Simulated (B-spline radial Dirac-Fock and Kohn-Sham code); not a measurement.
## Th³⁸⁺: scattering cross sections and density moments

System: the Th³⁸⁺ ion, [Kr] 4d10 4f6.

Model: Dirac-Fock orbitals of the configuration average with a finite nucleus. Program: a radial finite-basis atomic code.

```
Sum of ⟨r⟩                          : 11.14 bohr
Sum of ⟨r²⟩                         : 3.548 bohr²
Sum of ⟨1/r⟩                        : 702.02 per bohr
Langevin diamagnetic susceptibility : -2.81 × 10⁻⁶ cm³/mol
Lamb shielding (α²/3)Σ⟨1/r⟩         : 12460 ppm
```

Coherent scattering is the Thomson cross section weighted by f₀², without anomalous dispersion; incoherent scattering is Klein-Nishina weighted by S. The Lamb formula is the non-relativistic shielding expression. Electron correlation is left out. A dash stands where the photon energy is too low for the impulse approximation behind that column.

| hν (keV) | coherent (b) | incoherent (b) | incoherent per electron (b) |
| --- | --- | --- | --- |
| 1 | 1793 | – | – |
| 2 | 1776 | – | – |
| 5 | 1662 | – | – |
| 8.0478 | 1479 | – | – |
| 10 | 1346 | – | – |
| 30 | 481.1 | 11.54 | 0.222 |
| 50 | 244.9 | 15.76 | 0.303 |
| 100 | 83.19 | 18.86 | 0.363 |

Values without a named source are computed, but for edge energies of neutral atoms, which are taken from tables.
